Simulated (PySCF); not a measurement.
## Structure from NMR data

An unknown has the formula C₅H₆N₂O₂. Its calculated NMR data are:

¹H NMR (400 MHz, computed): δ 9.44 (br s, 1H), 6.88 (s, 1H), 6.33 (br s, 1H), 2.44 (s, 3H).

¹³C{¹H} NMR (computed): δ 165.6 (C), 147.4 (C), 140.0 (C), 120.9 (CH), 16.5 (CH3).

Calculated, not measured (PySCF): GFN2-xTB structure, NMR shieldings at PBE0/pcSseg-1/GIAO. Non-relativistic Hamiltonian, single conformer, no solvent model, fast rotation and ring inversion assumed for equivalent nuclei.

Shifts are taken against calculated references (same method and geometry level): TMS for ¹H (σref 31.72), ¹³C (σref 186.93).

Choose the structure that fits.
A. COC(=O)c1cc[nH]n1
B. CC(=O)c1nnc(C)o1
C. O=COCn1cccn1
D. Cc1c[nH]c(C(=O)O)n1

## Answers

D. 

1. The formula gives 4 degrees of unsaturation (1 ring in the answer).
2. 5 carbon signals for 5 carbons: no two carbons are equivalent.
3. Carbon types of the structure: 3 × C, 1 × CH, 1 × CH3, leaving 2 H on heteroatoms.
4. δC 165.6: carboxylic acid carbon; it is a carbonyl in resonance with an O or N lone pair, the region of acids, esters and amides.
5. δC 147.4, 140.0: substituted aromatic carbon next to a ring nitrogen.
6. δC 120.9: aromatic CH next to a ring nitrogen.
7. δH 9.44: hydrogen on a pyrrole-type ring nitrogen; exchangeable; this is the value without hydrogen bonding to other molecules.
8. δH 2.44: hydrogen on a methyl carbon on an aromatic ring; benzylic-type position, deshielded by the ring.

The others: COC(=O)c1cc[nH]n1 would give 3 signals for carbon-bound and other non-exchanging H, not 2; O=COCn1cccn1 would give 5 signals for carbon-bound and other non-exchanging H, not 2; CC(=O)c1nnc(C)o1 has carbons computed at 190.4, 172.0, 170.2, 30.8, 13.8, with a different DEPT pattern.

OH and NH positions are those of a molecule without intermolecular hydrogen bonds; in solution they move with solvent, concentration and temperature, and exchange usually removes their couplings. Shifts are as computed. Against solution values, carbons near 30 ppm lie about +3 ppm off and those near 130 ppm about +5 ppm. Of 1211 compounds with measured shifts, 218 miss one by over three times the rms of a fit or turn the order of signals round; such compounds aren't used in these exercises. Hydrogen bonding in solution deshields acid and N–H amide carbonyl carbons by as much as 10 ppm beyond these values. No couplings were computed; multiplicities are counted from neighbouring protons, with m where these are inequivalent, close in shift, in a saturated or five-membered ring or joined by F or P, and br s for small geminal =CH2 splittings.

Run times: 4 timed runs behind this (PBE0/pcSseg-1 NMR shielding; inputs of 15 atoms) needed 23 to 34 s of wall time each, on one thread of Arm Neoverse V1 (where recorded). Some hosts were shared, so the times are rough.
